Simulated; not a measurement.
Species: No V. Configuration: [Rn] 5f12. All-electron calculation, Dirac Kohn-Sham, LDA (Slater exchange, VWN5 correlation), spin-unpolarised, spherical densities, point nucleus; open shells fill j = l - 1/2 first. Program: a radial shooting solver on a logarithmic mesh with Libxc functionals.

Radial electron density D(r) = 4 pi r^2 rho(r):

```
   r/bohr * D(r) (the largest magnitude, 202, reaches the edge; | marks zero)
0.0006673 |      *
0.0007768 |        *
0.0009043 |         *
 0.001044 |           *
 0.001216 |             *
 0.001415 |                *
 0.001648 |                   *
 0.001918 |                      *
 0.002233 |                         *
   0.0026 |                             *
 0.003027 |                                *
 0.003523 |                                    *
 0.004069 |                                       *
 0.004737 |                                          *
 0.005515 |                                            *
  0.00642 |                                             *
 0.007474 |                                             *
 0.008701 |                                            *
  0.01013 |                                           *
  0.01179 |                                         *
  0.01373 |                                       *
  0.01585 |                                       *
  0.01846 |                                        *
  0.02149 |                                           *
  0.02501 |                                               *
  0.02912 |                                                   *
   0.0339 |                                                      *
  0.03947 |                                                      *
  0.04594 |                                                  *
  0.05349 |                                              *
  0.06177 |                                            *
  0.07191 |                                              *
  0.08372 |                                                  *
  0.09746 |                                                      *
   0.1135 |                                                    *
   0.1321 |                                              *
   0.1538 |                                      *
    0.179 |                                   *
   0.2084 |                                      *
   0.2407 |                                        *
   0.2802 |                                      *
   0.3262 |                             *
   0.3797 |                    *
   0.4421 |               *
   0.5146 |              *
   0.5991 |              *
   0.6974 |            *
   0.8119 |          *
   0.9377 |       *
    1.092 |     *
    1.271 |   *
    1.479 |  *
    1.722 | *
    2.005 |*
    2.334 *
    2.717 *
    3.163 *
    3.653 *
    4.253 *
    4.951 *
```

D(r) has 4 maxima, at r = 0.00707, 0.0359, 0.102, 0.247 bohr, and minima at 0.0155, 0.0633, 0.178 bohr, inside which lie 2.14, 10.74, 30.25 electrons.

Time and hardware: the run behind this took 0.34 s of wall time on one thread (processor not recorded).
